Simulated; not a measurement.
Values are calculated unless marked as measured or tabulated.
All-electron atom: Sc18+ in [He] 2s1.

Code: a radial shooting solver on a logarithmic mesh with Libxc functionals. Model: non-relativistic Kohn-Sham, BLYP, spin-polarised, spherical densities, point nucleus; open shells are filled with parallel spins first.

Energy parts (eV):
| part | energy |
|---|---|
| total | -12926.304 |
| kinetic | 12924.071 |
| electron-nucleus | -26414.475 |
| Hartree | 967.121 |
| exchange-correlation | -403.022 |

Orbitals (lengths in bohr, moments of r in powers of bohr; <r^-3> diverges for s and p1/2):
1s up: occ. 1; eigenvalue (eV) -5411.315; <r^2> 0.007121
1s down: occ. 1; eigenvalue (eV) -5406.340; <r^2> 0.007117
2s up: occ. 1; eigenvalue (eV) -1250.431; <r^2> 0.1074

The highest occupied level is 2s up at -1250.4 eV. Spin moment in Bohr magnetons: 1. Virial ratio -V/T = 2.00017. The electron density at the nucleus is 6031 e/bohr^3. Summed over all electrons, <r^2> = 0.1217 bohr^2, which gives a Langevin (diamagnetic) susceptibility term of -0.0964 x 10^-6 cm^3/mol. The spin density at the nucleus is 323.1 e/bohr^3 (1s 1.8, 2s 321.3), a Fermi contact field of 1.69e+04 T.

Cost: the run behind this took 0.05 s of wall time on one thread (processor not recorded).
